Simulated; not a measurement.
The numbers below are computed, except where a source is named.
Species: the bohrium ion Bh4+. Configuration: [Rn] 5f14 6d3. Level of theory: Dirac Kohn-Sham, PBE, spin-unpolarised, spherical densities, point nucleus; open shells are shared between the two j in proportion to 2j + 1 (a radial shooting solver on a logarithmic mesh with Libxc functionals).

Spin-orbit splittings of the eigenvalues, e(l+1/2) - e(l-1/2), with zeta = 2 splitting/(2l+1) and mean radii in bohr:

shell  occ.  splitting (eV)  zeta (eV)  <r> j=l-1/2  <r> j=l+1/2
2p        6            8421       5614      0.03450      0.04706
3p        6            2016       1344       0.1074       0.1297
3d       10           362.1      144.9       0.1109       0.1171
4p        6           563.5      375.7       0.2445       0.2860
4d       10               ?          ?       0.2781       0.2894
4f       14           27.33      7.809       0.2696       0.2749
5p        6           154.8      103.2       0.5077       0.5920
5d       10           22.32      8.928       0.6346       0.6613
5f       14           4.102      1.172       0.8182       0.8394
6p        6           28.48      18.99        1.138        1.372
6d        3           2.380     0.9520        1.773        1.861
6f        0          0.1441    0.04117        3.410        3.451
7p        0           5.035      3.357        2.680        3.102

Estimate the 4d splitting.

Answer. 94.83 eV (zeta = 37.93 eV).

Run time: the calculation behind this took 0.14 s on one thread (processor not recorded).
